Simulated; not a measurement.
Results of a calculation; reference values are marked as such.
All-electron atom: the fluorine ion F3+ in [He] 2s2 2p2. Code: a radial shooting solver on a logarithmic mesh with Libxc functionals. Model: scalar-relativistic Kohn-Sham, r2SCAN, spin-polarised, spherical densities, finite nucleus; open shells are filled with parallel spins first; meta-GGA in the generalised Kohn-Sham scheme; Fermi nuclear charge, rms radius 2.8976 fm.

Normalised radial functions P(r) = r R(r), r in bohr:

r,1s up,1s down,2p up
0.01679,0.7495,0.7519,0.0072
0.01863,0.8179,0.8204,0.0088
0.0205,0.8851,0.8879,0.0106
0.02275,0.9623,0.9653,0.0129
0.02504,1.0375,1.0408,0.0155
0.02779,1.1231,1.1265,0.0188
0.03059,1.2054,1.2091,0.0225
0.03394,1.2977,1.3017,0.0273
0.03766,1.3926,1.3969,0.0331
0.04146,1.4816,1.4862,0.0394
0.046,1.5785,1.5833,0.0475
0.05063,1.6670,1.6721,0.0564
0.05618,1.7604,1.7656,0.0678
0.06185,1.8425,1.8480,0.0801
0.06862,1.9250,1.9306,0.0958
0.07554,1.9931,1.9988,0.1127
0.08382,2.0555,2.0613,0.1340
0.093,2.1035,2.1092,0.1587
0.1024,2.1325,2.1380,0.1849
0.1136,2.1448,2.1501,0.2173
0.125,2.1365,2.1414,0.2512
0.1387,2.1043,2.1087,0.2925
0.1527,2.0522,2.0558,0.3350
0.1695,1.9709,1.9736,0.3857
0.1865,1.8734,1.8751,0.4369
0.207,1.7451,1.7455,0.4966
0.2297,1.5961,1.5950,0.5604
0.2528,1.4437,1.4413,0.6225
0.2805,1.2675,1.2640,0.6923
0.3088,1.0999,1.0954,0.7574
0.3426,0.9194,0.9138,0.8269
0.3771,0.7593,0.7530,0.8879
0.4185,0.5985,0.5916,0.9481
0.4606,0.4670,0.4586,0.9962
0.5111,0.3449,0.3351,1.0370
0.5672,0.2443,0.2365,1.0626
0.6243,0.1705,0.1655,1.0701
0.6927,0.1099,0.1067,1.0591
0.7625,0.0697,0.0676,1.0303
0.8461,0.0401,0.0388,0.9789
0.9314,0.0227,0.0219,0.9140
1.033,0.0114,0.0109,0.8274
1.138,0.0056,0.0054,0.7358
1.262,0.0024,0.0023,0.6286
1.401,0.0009,0.0009,0.5187
1.542,0.0004,0.0003,0.4199
1.711,0.0001,0.0001,0.3209
1.883,0.0000,0.0000,0.2403
2.089,0.0000,0.0000,0.1674
2.3,0.0000,0.0000,0.1143
2.552,0.0000,0.0000,0.0713
2.809,0.0000,0.0000,0.0435
3.117,0.0000,0.0000,0.0238

1s up: eigenvalue -748.67 eV, 0 radial nodes, <r> = 0.176 bohr, 90 % of the charge inside 0.315 bohr. 1s down: eigenvalue -745.67 eV, 0 radial nodes, <r> = 0.175 bohr, 90 % of the charge inside 0.313 bohr. 2p up: eigenvalue -75.947 eV, 0 radial nodes, <r> = 0.818 bohr, 90 % of the charge inside 1.34 bohr.

Cost: the run behind this needed 0.1 s (wall time) on one thread (processor not recorded).
